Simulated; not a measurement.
Q: The mean radii <r> (bohr) of the occupied orbitals of an atom or ion are listed with their occupations. Calculated with a radial shooting solver on a logarithmic mesh with Libxc functionals: scalar-relativistic Kohn-Sham, SCAN, spin-polarised, spherical densities, finite nucleus; meta-GGA in the generalised Kohn-Sham scheme; Fermi nuclear charge, rms radius of each element as measured or else 0.836 A^(1/3) + 0.57 fm.

orbital  occ.      <r>
1s down     1  0.01322
1s up       1  0.01322
2s up       1  0.05547
2s down     1  0.05547
2p up       3  0.05199
2p down     3  0.05199
3s up       1   0.1431
3s down     1   0.1431
3p up       3   0.1478
3p down     3   0.1478
3d up       5   0.1347
3d down     5   0.1347
4s up       1   0.3092
4s down     1   0.3092
4p up       3   0.3336
4p down     3   0.3336
4d up       5   0.3460
4d down     5   0.3460
4f up       7   0.3405
4f down     7   0.3404
5s up       1   0.6400
5s down     1   0.6395
5p up       3   0.7193
5p down     3   0.7188
5d up       5   0.8376
5d down     5   0.8376
6s up       1    1.381
6s down     1    1.395
6p up       3    1.659
6p down     3    1.668
5f up       4    1.220

Name the element and its charge. Open shells, if any, are filled with parallel spins first.

A: Z = 94, plutonium, charge +4: Pu4+ in [Rn] 5f4. The 1s radius gives Z: for a bare nucleus <r> = (2 gamma + 1)/(2Z) with gamma = sqrt(1 - (Z/c)^2), 0.01306 bohr for Z = 94, and screening makes it slightly larger (0.01322 here). The occupations add up to 90, and the charge is Z minus that.

The calculation behind this took 0.49 s on one thread (processor not recorded).
